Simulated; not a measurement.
The input:
Input:
```yaml
crystal:
  periodic: [false, false, false]
  atoms:
    - {symbol: F, position_ang: [0.97457506, -1.34187171, -0.50462018]}
    - {symbol: Se, position_ang: [-0.01830579, -0.02215590, -0.00520098]}
    - {symbol: F, position_ang: [1.23203182, 1.09081494, -0.49112291]}
    - {symbol: F, position_ang: [-1.25281179, -1.10992342, 0.49100163]}
    - {symbol: F, position_ang: [-0.70622335, 0.07384453, -1.58432304]}
    - {symbol: F, position_ang: [0.68996947, -0.08930163, 1.57800609]}
    - {symbol: F, position_ang: [-0.98846126, 1.32418917, 0.50049870]}
basis:
  gaussian:
    orbitals: 3-21G.json
hamiltonian:
  xc: b3lyp
total_charge: 1
magnetization: {spin_polarized: true, initial_magnetization: 1}
```
The basis file holds 3-21G in the JSON format of the Basis Set Exchange.

### Question
What does this run give for the <S^2>, total energy, number of basis functions?

### Answer

```json
{
  "<S^2>": "0.752",
  "total_energy": "-2985.3289 Eh",
  "number_of_basis_functions": "77"
}
```

### Question
Roughly what does it cost on one core?

### Answer
roughly 50 core-seconds.
